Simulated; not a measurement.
Reactions of C₅H₈ (`CC#CCC`).

Calculated with an electronic-structure code (gas phase, PBE0-D4/def2-TZVP geometries, no zero-point term in ΔE). CCSD(T)/CBS is the MP2 limit (def2-TZVPP, def2-QZVPP) plus CCSD(T) − MP2 in def2-TZVPP, frozen cores. This one scheme is used for every species. Elements past krypton have def2 core potentials. For W outer-core shells are correlated without core-valence functions, which leaves a few kJ/mol of doubt a bond. Each species was taken in one conformer, which may not be the lowest.

**Question.** Order these by ΔE at CCSD(T)/CBS, lowest first. (An estimate is asked.)
A. `CC#CCC` + `OBO` → `CCB(O)O` + `C#CC`
B. `CC#CCC` + `[OH][W]([OH])([OH])([OH])=[S]` → `C[O][W]([OH])([OH])([OH])=[S]` + `CC#CC`
C. `CC#CCC` + `F[SiH]([SiH3])S` → `CS[SiH](F)[SiH3]` + `CC#CC`
D. `CC#CCC` + `COB(O)S` → `COB(S)OC` + `C#CCC`
E. `CC#CCC` + `[NH2][AlH2]` → `CC[NH][AlH2]` + `C#CC`

**Answer.** A (-20.7 kJ/mol), C (+11.7 kJ/mol), B (+33.2 kJ/mol), E (+51.6 kJ/mol), D (+71.4 kJ/mol).

Largest T1 diagnostic: 0.022, for `[OH][W]([OH])([OH])([OH])=[S]`.

Wall-clock times of runs on species here: PBE0-D4/def2-TZVP vibrational analysis (10 runs), 21 s to 4.5 min each. They ran on 2 to 4 threads of various AMD EPYC, Arm Neoverse and Intel Xeon processors (where recorded), plus one NVIDIA H100 GPU for 2 of the runs. Some shared hosts and GPUs; development build.
